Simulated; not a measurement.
Candidate structures and what became of them. F2H4OSi2. Multiplicity 1 throughout.

A. F[SiH](F)O[SiH3]
B. O[Si@@H](F)[SiH2]F
C. F[SiH2]O[SiH2]F
D. O[Si](F)(F)[SiH3]

**Question.** Pick the start whose final structure lies lowest (PBE0/def2-TZVP, restricted).

**Answer.** A (final structure: same bonds; C1).

```csv
,first stationary point,final structure,point group,ΔE (kcal/mol)
A,very flat minimum,same bonds,C1,0.0
B,minimum,same bonds,C1,35.8
C,very flat minimum,same bonds,C2,2.7
D,minimum,same bonds,Cs,23.7
```

ΔE is the electronic energy of the final structure above the lowest one found. Bonds are judged by distance (1.2 times the sum of covalent radii, 1.32 for bridging hydrogen, 1.5 where pieces are held stiffly; atoms across a flat four-ring of two O, N, S or halogen bridges, and doubly bridged s-block atoms, are not joined). A few starts can't show that the lowest structure is among them. Each isomer stands in the conformation that its start led to.
